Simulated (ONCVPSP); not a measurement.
## How hard is this Fr (Z = 87) ONCV potential?

ONCVPSP 4.0.1 input, shortened (lines: element, Z, core and valence counts, functional; n l f; lmax; l rc ep ncon nbas qcut; lloc lpopt rc5 dvloc0; l nproj debl; icmod fcfact rcfact), PBE, scalar-relativistic:

```
  Fr 87.00   13    3        4      upf
    1    0    2.00
    2    0    2.00
    2    1    6.00
    3    0    2.00
    3    1    6.00
    3    2   10.00
    4    0    2.00
    4    1    6.00
    4    2   10.00
    4    3   14.00
    5    0    2.00
    5    1    6.00
    5    2   10.00
    6    0    2.00
    6    1    6.00
    7    0    1.00
    2
    0    3.10    0.00    5    8    3.20
    1    2.55    0.00    4    8    3.00
    2    2.70    0.04    4    7    3.70
    4    5    1.75    0.00
    0    2    1.10
    1    2    2.50
    2    2    3.70
    3    2.00    1.30
```

For each optimised wave give the share of its norm inside rc, the residual kinetic energy above qcut (Ha) and the cutoffs (Ha) for errors of 10, 1, 0.1 and 0.01 mHa per electron.

| wave | norm inside rc | residual KE | 10 mHa | 1 mHa | 0.1 mHa | 0.01 mHa |
| --- | --- | --- | --- | --- | --- | --- |
| 6s | 0.976 | 5.1e-04 | 1.8 | 4.6 | 14.1 | 17.8 |
| 7s | 0.077 | 2.7e-04 | 1.2 | 3.8 | 7.9 | 18.5 |
| 6p | 0.693 | 1.5e-03 | 2.3 | 6.0 | 28.6 | 34.5 |
| p projector 2 | 0.192 | 2.8e-02 | 6.6 | 25.0 | 39.9 | 44.5 |
| d projector 1 | 0.209 | 8.1e-06 | 1.8 | 2.6 | 4.0 | 6.8 |
| d projector 2 | 0.175 | 2.0e-02 | 7.8 | 16.7 | 29.2 | 33.3 |

The occupied waves need 6.0 Ha and 29 Ha for 1 and 0.1 mHa. The cutoffs count occupied waves only; projector 2 of the p channel, the hardest unoccupied one, needs 25 Ha at the loose tolerance. Note: no bound ghost flagged; GHOST(+) flagged for s at 10.8 eV, p at 99.7 eV, d at 145.2 eV.

Time and hardware: the ONCVPSP run behind this needed 4.6 s (wall time) on one thread (processor not recorded).
